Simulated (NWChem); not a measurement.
```tsv
	SMILES	formula	geometry optimised at
A	[F][AlH][SiH3]	AlSiH4F	PBE0/def2-SVP
B	O=C=[N][Ga]([Cl])[Cl]	CCl2GaNO	PBE0/def2-SVP
C	CC(C)BF	C3H8BF	PBE0/def2-SVP
D	[NH2][Ga]([F])[F]	GaNH2F2	PBE0/def2-SVP
```

Rank by lowest singlet excitation energy, lowest first, as NWChem gives it at BHandHLYP/6-31G*, full TDDFT. Flexible species stand in one conformer each, which need not be the lowest.

A (5.10 eV), D (5.85 eV), B (6.24 eV), C (6.57 eV)
